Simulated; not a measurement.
CoF(CO)4 (CoC4O4F). The state is a singlet with charge 0. Geometry r2SCAN-D4/def2-SVP.

Cartesian coordinates in Å:
```
Co -0.058 -0.039 -0.014
F -1.570 -1.059 -0.377
C 1.372 0.925 0.329
O 2.303 1.552 0.552
C -0.713 1.026 -1.338
O -1.240 1.593 -2.178
C 0.826 -1.564 -0.473
O 1.239 -2.582 -0.785
C -0.792 0.080 1.649
O -1.367 0.068 2.635
```

B3LYP takes the VWN-RPA correlation.

Problem. Estimate the orbital energies around the gap (eV) with PBE-D4/def2-SVP, PBE-D4/def2-TZVP, r2SCAN-D4/def2-TZVP, B3LYP-D4/def2-TZVP, PBE0-D4/def2-SVP.

Solution. 
```csv
orbital,PBE-D4/def2-SVP,PBE-D4/def2-TZVP,r2SCAN-D4/def2-TZVP,B3LYP-D4/def2-TZVP,PBE0-D4/def2-SVP
HOMO−9,-11.60,-11.78,-12.20,-13.16,-13.31
HOMO−8,-11.24,-11.48,-11.97,-13.02,-13.18
HOMO−7,-11.24,-11.48,-11.97,-13.02,-13.18
HOMO−6,-9.13,-9.57,-9.84,-10.62,-10.45
HOMO−5,-8.46,-8.83,-9.22,-10.34,-10.37
HOMO−4,-8.46,-8.83,-9.22,-10.34,-10.37
HOMO−3,-7.07,-7.38,-7.71,-8.74,-8.73
HOMO−2,-7.07,-7.38,-7.71,-8.74,-8.73
HOMO−1,-6.11,-6.44,-6.70,-7.63,-7.66
HOMO,-6.11,-6.43,-6.70,-7.63,-7.66
LUMO,-3.67,-3.98,-3.82,-2.63,-2.00
LUMO+1,-2.28,-2.50,-2.36,-1.77,-1.34
LUMO+2,-2.24,-2.46,-2.36,-1.77,-1.34
LUMO+3,-2.24,-2.46,-2.31,-1.61,-1.14
LUMO+4,-1.98,-2.20,-2.06,-1.45,-1.02
LUMO+5,-1.98,-2.19,-2.06,-1.45,-1.02
```

Wall-clock times with 10 atoms in the input: PBE-D4/def2-SVP single point, 1.6 s; PBE0-D4/def2-SVP single point, 2.5 s; PBE-D4/def2-TZVP single point, 3.6 s; B3LYP-D4/def2-TZVP single point, 7.5 s; r2SCAN-D4/def2-TZVP single point, 8 s. They ran on 4 threads of Arm Neoverse V2. Each time covers all that its run computed. The hosts were shared, so the times are rough. The program was a development build.
